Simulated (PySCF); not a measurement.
Spectra and structures to be paired. Method: TDDFT PBE0/def2-SVPD, vertical, gas phase, core orbitals frozen in the response (PySCF 2.14.0, density-fitted response routines). Geometries: PBE0-D3(BJ)/def2-SVP; one conformer of each isolated species. Triplets are in the Tamm–Dancoff approximation. Atoms past krypton carry core potentials; spin–orbit coupling is left out.

A. `N[Si@@H]([SiH3])C[SiH3]`
B. `C=CC[C@H]1CN[SiH2]N1`
C. `[CH3][Mo]([CH3])([CH3])([CH3])=[Se]`
D. `[F][Cu]1<-[CH2]=[CH2]->1`
E. `CC(C)(C)[SiH2]O[SiH3]`

Lowest singlet levels (six at most, fewer where fewer were computed) with oscillator strengths:

1. 190 nm (f 0.001); 174 nm (f 0.038); 172 nm (f 0.000); 162 nm (f 0.007); 159 nm (f 0.006); 157 nm (f 0.019); T1 6.31 eV
2. 217 nm (f 0.010); 214 nm (f 0.002); 213 nm (f 0.025); 205 nm (f 0.003); 203 nm (f 0.002); 196 nm (f 0.004)
3. 212 nm (f 0.027); 192 nm (f 0.024); 183 nm (f 0.019); 180 nm (f 0.028); 174 nm (f 0.056); 171 nm (f 0.010); T1 5.44 eV
4. 329 nm (f 0.014); 307 nm (f 0.000); 262 nm (f 0.002); 262 nm (f 0.000); 240 nm (f 0.120); 199 nm (f 0.003); T1 3.41 eV
5. 553 nm (f 0.002); 489 nm (f 0.007); 399 nm (f 0.003); 377 nm (f 0.004); 334 nm (f 0.000); 323 nm (f 0.000); T1 1.89 eV

Question: Match each spectrum to its molecule.

Answer: 1 = E, 2 = B, 3 = A, 4 = D, 5 = C.
- A: S1 at 5.85 eV, HOMO→LUMO (94%); Löwdin shares by element: HOMO nitrogen 46%, silicon 21% or more, carbon 13% (atoms not listed hold the other 19%); LUMO silicon 42% or more, nitrogen 9%, hydrogen 7% or more (atoms not listed hold the other 42%); HOMO -7.26 and LUMO -0.13 eV.
- B: S1 at 5.71 eV, HOMO→LUMO+1 (79%), HOMO→LUMO (9%); Löwdin shares by element: HOMO nitrogen 61%, carbon 14% or more (atoms not listed hold the other 25%); LUMO carbon 71% or more, hydrogen 6% or more (atoms not listed hold the other 23%); HOMO -6.58 and LUMO 0.16 eV.
- C: S1 at 2.24 eV, HOMO→LUMO (99%); for S1 the Löwdin share of molybdenum is 11% in HOMO and 71% in LUMO (ligand-to-metal charge transfer by this measure); HOMO -6.99 and LUMO -3.22 eV.
- D: S1 at 3.77 eV, HOMO→LUMO (98%); for S1 the Löwdin share of copper is 66% in HOMO and 22% in LUMO; HOMO -7.75 and LUMO -1.97 eV; point group C2v, 2 of its 6 listed states under f = 0.0005.
- E: S1 at 6.53 eV, HOMO→LUMO (96%); Löwdin shares by element: HOMO carbon 34% or more, silicon 18% or more, oxygen 12% (atoms not listed hold the other 37%); LUMO silicon 42%, oxygen 11%, hydrogen 9% or more (atoms not listed hold the other 38%); HOMO -7.67 and LUMO 0.00 eV.
A and B have S1 within 0.15 eV of each other; their strongest listed levels stand at 7.12 eV (f 0.056) and 5.82 eV (f 0.025).

Time and hardware: 5 timed runs behind this (TDDFT PBE0/def2-SVPD; inputs of 8 to 21 atoms) took 16 s to 6.5 min of wall time each (median 1.9 min), on one thread of AMD EPYC or Arm Neoverse V2 (where recorded). Some hosts were shared with other jobs.
